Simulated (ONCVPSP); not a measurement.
## Logarithmic derivatives: plutonium (Pu), ONCV

| Item | Value |
| --- | --- |
| Element | Pu |
| Generator | ONCVPSP 4.0.1 |
| Type | optimised norm-conserving Vanderbilt (ONCV) |
| Functional | LDA (Perdew-Wang 92) |
| Relativity | scalar-relativistic |
| Frozen core | [Xe] 4f14 5d10 |
| Valence charge | 16 |
| Reference configuration | 5f6 6s2 6p6 7s1 (charge +1) |
| Partial waves | 6s+7s: rc 2.55 bohr, ncon 3, nbas 7, qcut 6.3 1/bohr, 3 projectors, debl 2.5 Ha; 6p: rc 2.80 bohr, ncon 4, nbas 8, qcut 4.3 1/bohr, 2 projectors, debl 2.8 Ha; d scattering state at 0.29 Ha: rc 2.35 bohr, ncon 3, nbas 7, qcut 4.7 1/bohr, 3 projectors, debl 3.6 Ha; 5f: rc 1.55 bohr, ncon 4, nbas 8, qcut 11.3 1/bohr, 2 projectors, debl 3.5 Ha |
| Local potential | polynomial inside 1.20 bohr (lpopt 5, dvloc0 6 Ha) |
| Core correction | Teter function, fcfact 3, rcfact 1.45 |

In the d channel the program set the typed energies aside and used 0.050, 3.650, 7.250 Ha.

The phase is arctan(r·R′/R) of the radial function R(r), unwrapped; energies in Ha, scanned from -4 to 5 Ha. A pole is an energy at which the radial function vanishes at the test radius. The pseudo phase is shifted by a multiple of π to meet the all-electron one at the reference energy, and phase errors are pseudo minus all-electron; the curves can meet again beyond the range given. Levels narrower than the energy grid can be missing from the lists of poles.

Problem. For each channel, where are the poles, and over which energies does the pseudopotential scatter like the atom?

Solution.

| channel | radius (bohr) | reference energy (Ha) | poles, all-electron | poles, pseudo | unbroken range about the reference energy with phases within 0.05 rad | phase error 1 Ha above the reference energy (rad) |
| --- | --- | --- | --- | --- | --- | --- |
| s | 2.59 | -0.34 | -1.95, 2.07 | -1.95, 2.07 | the whole range | +0.000 |
| p | 2.85 | -1.06 | -0.90, 2.32 | -0.90, 2.28, 2.65 | below 2.5 | -0.008 |
| d | 2.38 | 0.05 | 1.07 | 1.06 | the whole range | -0.000 |
| f | 1.57 | -0.31 | 0.76 | 0.76 | the whole range | +0.000 |

Note: no bound ghost flagged; GHOST(+) flagged for p at 69.8 eV, d at 284.1 eV.

Phases in the d channel:

```json
{"E (Ha)": "-3.98", "all-electron": "1.391", "pseudo": "1.380"}
{"E (Ha)": "-3.74", "all-electron": "1.376", "pseudo": "1.371"}
{"E (Ha)": "-3.50", "all-electron": "1.365", "pseudo": "1.362"}
{"E (Ha)": "-3.26", "all-electron": "1.353", "pseudo": "1.351"}
{"E (Ha)": "-3.02", "all-electron": "1.340", "pseudo": "1.337"}
{"E (Ha)": "-2.78", "all-electron": "1.324", "pseudo": "1.322"}
{"E (Ha)": "-2.54", "all-electron": "1.305", "pseudo": "1.304"}
{"E (Ha)": "-2.30", "all-electron": "1.282", "pseudo": "1.281"}
{"E (Ha)": "-2.06", "all-electron": "1.253", "pseudo": "1.252"}
{"E (Ha)": "-1.82", "all-electron": "1.215", "pseudo": "1.213"}
{"E (Ha)": "-1.58", "all-electron": "1.162", "pseudo": "1.160"}
{"E (Ha)": "-1.34", "all-electron": "1.083", "pseudo": "1.081"}
{"E (Ha)": "-1.10", "all-electron": "0.954", "pseudo": "0.952"}
{"E (Ha)": "-0.86", "all-electron": "0.716", "pseudo": "0.714"}
{"E (Ha)": "-0.62", "all-electron": "0.230", "pseudo": "0.227"}
{"E (Ha)": "-0.38", "all-electron": "-0.495", "pseudo": "-0.496"}
{"E (Ha)": "-0.14", "all-electron": "-0.993", "pseudo": "-0.993"}
{"E (Ha)": "0.10", "all-electron": "-1.238", "pseudo": "-1.238"}
{"E (Ha)": "0.34", "all-electron": "-1.373", "pseudo": "-1.373"}
{"E (Ha)": "0.58", "all-electron": "-1.459", "pseudo": "-1.459"}
{"E (Ha)": "0.82", "all-electron": "-1.520", "pseudo": "-1.521"}
{"E (Ha)": "1.06", "all-electron": "-1.569", "pseudo": "-1.570"}
{"E (Ha)": "1.30", "all-electron": "-1.613", "pseudo": "-1.613"}
{"E (Ha)": "1.54", "all-electron": "-1.654", "pseudo": "-1.655"}
{"E (Ha)": "1.78", "all-electron": "-1.698", "pseudo": "-1.699"}
{"E (Ha)": "2.02", "all-electron": "-1.750", "pseudo": "-1.751"}
{"E (Ha)": "2.26", "all-electron": "-1.818", "pseudo": "-1.819"}
{"E (Ha)": "2.50", "all-electron": "-1.919", "pseudo": "-1.920"}
{"E (Ha)": "2.74", "all-electron": "-2.098", "pseudo": "-2.099"}
{"E (Ha)": "2.98", "all-electron": "-2.487", "pseudo": "-2.489"}
{"E (Ha)": "3.22", "all-electron": "-3.291", "pseudo": "-3.292"}
{"E (Ha)": "3.46", "all-electron": "-3.964", "pseudo": "-3.963"}
{"E (Ha)": "3.70", "all-electron": "-4.257", "pseudo": "-4.257"}
{"E (Ha)": "3.94", "all-electron": "-4.399", "pseudo": "-4.399"}
{"E (Ha)": "4.18", "all-electron": "-4.481", "pseudo": "-4.481"}
{"E (Ha)": "4.42", "all-electron": "-4.535", "pseudo": "-4.535"}
{"E (Ha)": "4.66", "all-electron": "-4.574", "pseudo": "-4.574"}
{"E (Ha)": "4.90", "all-electron": "-4.604", "pseudo": "-4.604"}
```

The phases are scanned on a grid, which can step over a narrow ghost, so a range of agreement may be shorter than given.

Timing: the ONCVPSP run behind this took 5 s of wall time on one thread (processor not recorded).
